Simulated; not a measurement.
The neodymium ion Nd4+, configuration [Kr] 4d10 4f2 5s1 5p6 6s1 (not the ground configuration).

Method: Dirac Kohn-Sham, LDA (Slater exchange, VWN5 correlation), spin-unpolarised, spherical densities, finite nucleus; open shells are shared between the two j in proportion to 2j + 1; Fermi nuclear charge, rms radius 4.9123 fm; computed with a radial shooting solver on a logarithmic mesh with Libxc functionals.

Energy parts (Ry):
part                       energy
total                 -19235.0927
kinetic                20737.4301
electron-nucleus      -46774.9392
Hartree                 7230.3014
exchange-correlation    -427.8849

Orbitals (lengths in bohr, moments of r in powers of bohr):
| orbital | occ. | eigenvalue (Ry) | <r^4> | <r> | <r^2> | small-component weight |
|---|---|---|---|---|---|---|
| 1s1/2 | 2 | -3187.825 | 1.531e-06 | 0.02365 | 0.0007611 | 4.95e-02 |
| 2s1/2 | 2 | -519.1621 | 0.0002487 | 0.1006 | 0.01199 | 1.08e-02 |
| 2p1/2 | 2 | -491.6195 | 0.0001554 | 0.08426 | 0.008759 | 1.09e-02 |
| 2p3/2 | 4 | -453.4509 | 0.0001969 | 0.09067 | 0.01001 | 1.02e-02 |
| 3s1/2 | 2 | -116.1535 | 0.009979 | 0.2663 | 0.08117 | 3.34e-03 |
| 3p1/2 | 2 | -104.3601 | 0.009199 | 0.2559 | 0.07612 | 3.29e-03 |
| 3p3/2 | 4 | -96.74670 | 0.01100 | 0.2684 | 0.08350 | 3.10e-03 |
| 3d3/2 | 4 | -76.11536 | 0.008240 | 0.2396 | 0.06770 | 2.98e-03 |
| 3d5/2 | 6 | -74.46882 | 0.008709 | 0.2435 | 0.06978 | 2.92e-03 |
| 4s1/2 | 2 | -26.54306 | 0.2478 | 0.6049 | 0.4131 | 1.06e-03 |
| 4p1/2 | 2 | -22.07808 | 0.2855 | 0.6201 | 0.4375 | 9.90e-04 |
| 4p3/2 | 4 | -20.39125 | 0.3393 | 0.6479 | 0.4772 | 9.24e-04 |
| 4d3/2 | 4 | -13.01708 | 0.4928 | 0.6913 | 0.5535 | 7.77e-04 |
| 4d5/2 | 6 | -12.71440 | 0.5201 | 0.7009 | 0.5687 | 7.60e-04 |
| 5s1/2 | 1 | -6.51675 | 6.458 | 1.379 | 2.126 | 2.64e-04 |
| 5p1/2 | 2 | -5.17950 | 9.390 | 1.503 | 2.539 | 2.24e-04 |
| 5p3/2 | 4 | -4.88246 | 11.10 | 1.569 | 2.762 | 2.08e-04 |
| 4f5/2 | 0.857143 | -4.19896 | 1.953 | 0.8773 | 0.9517 | 4.63e-04 |
| 4f7/2 | 1.14286 | -4.15983 | 2.010 | 0.8837 | 0.9656 | 4.57e-04 |
| 5d3/2 | 0 | -2.97407 | 29.25 | 1.969 | 4.393 | 1.34e-04 |
| 5d5/2 | 0 | -2.93537 | 30.61 | 1.993 | 4.498 | 1.32e-04 |
| 6s1/2 | 1 | -2.42492 | 121.7 | 2.915 | 9.424 | 7.57e-05 |
| 6p1/2 | 0 | -2.02111 | 185.8 | 3.235 | 11.63 | 6.42e-05 |
| 6p3/2 | 0 | -1.94956 | 210.1 | 3.338 | 12.38 | 6.13e-05 |
| 5f5/2 | 0 | -1.38558 | 234.9 | 3.316 | 12.47 | 5.51e-05 |
| 5f7/2 | 0 | -1.38235 | 237.5 | 3.326 | 12.55 | 5.50e-05 |
| 7s1/2 | 0 | -1.22819 | 1163 | 5.152 | 29.49 | 3.44e-05 |

The highest occupied level is 6s1/2 at -32.993 eV. The configuration is held as typed, so some empty levels lie below it. The density falls to 0.001 e/bohr^3 at r = 3.99 bohr.

Run time: the calculation behind this took 0.16 s of wall time on one thread (processor not recorded).
